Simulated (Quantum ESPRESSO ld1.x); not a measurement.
One sound ld1.x (Quantum ESPRESSO 7.5) input for neutral curium gives E = -31210.639 hartree in 29 iterations:

```
 &input
    zed=96.0,
    iswitch=1,
    rel=1,
    lsd=1,
    dft='PZ',
    config='[Rn] 5f7 6d1 7s2',
    verbosity='high',
    prefix='ld1',
    max_out_wfc=37,
    file_charge='ld1.rho',
 /
```

Changed or added lines, one case at a time, and what came of them:

- dx=0.06: inaccurate. The radial step is too large to integrate the orbitals; the run ends without a warning, but the energy is off by -0.07958 hartree against the default mesh.
- relpert=.true. (without lsd): refused. The program stops in ld1_readin with "perturbative SO-splitting for AE calculations with rel=0 only": the perturbative correction needs rel = 0.
- xmin=-3.0: silently wrong. The mesh starts too far from the nucleus; the run ends without a warning, but the energy is off by +91.24 hartree against the default mesh.
- rel=2 cau_fact=73.81 (without lsd): crashed. The program stops in dirsol with "no classical turning point found": with c below Z the Dirac equation of a point nucleus has no 1s solution.
- rmax=1000.0: harmless. The energy moves by less than 1e-5 hartree against the default mesh (-31210.639 hartree).
- config='[Rn] 5f7 6d1 7s2 8s1': refused. The program stops in el_config with "wrong main quantum number": the config string takes n from 1 to 7 alone.
- rel=2: refused. The program stops in ld1_readin with "local spin density and spin-orbit not allowed": spin polarisation goes with rel = 0 or 1 alone.
